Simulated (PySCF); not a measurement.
Relaxation of singlet ThH₄

All numbers come from PBE0 in PySCF with Th Stuttgart RSC 1997 with ECP60, H def2-TZVP; scalar-relativistic core potentials, no spin–orbit coupling; density-fitted integrals. A (50,194) grid was used.

A hand-made square planar start, of D4h symmetry, held to at least that symmetry:

```xyz
5
charge 0 multiplicity 1, angstrom
Th    0.0000    0.0000    0.0000
H     2.0700    0.0000    0.0000
H     0.0000    2.0700    0.0000
H    -2.0700    0.0000    0.0000
H     0.0000   -2.0700    0.0000
```

Optimiser trace:
| step | E − E(last) (kJ/mol) | largest gradient (Eh/bohr) |
| --- | --- | --- |
| 0 | 6.62 | 0.01124 |
| 1 | 2.37 | 0.00657 |
| 2 | 0.02 | 0.00060 |
| 3 | 0.00 | 0.00003 |

It ends at D4h with Th–H 2.131 Å (×4); H–Th–H 90.0° (×4), H–Th–H 180.0° (×2). A frequency run shows 4 imaginary modes, down to 761i cm⁻¹, so it is a higher-order saddle point. Other isomers or separated fragments may lie lower.

Final geometry:
```xyz
5
charge 0 multiplicity 1, angstrom
Th    0.0000    0.0000    0.0000
H     2.1309    0.0000    0.0000
H     0.0000    2.1309    0.0000
H    -2.1309    0.0000    0.0000
H     0.0000   -2.1309    0.0000
```

No spin–orbit coupling is included, which matters more the heavier the element.

The relaxation took of the order of 30 core-seconds on a shared host.
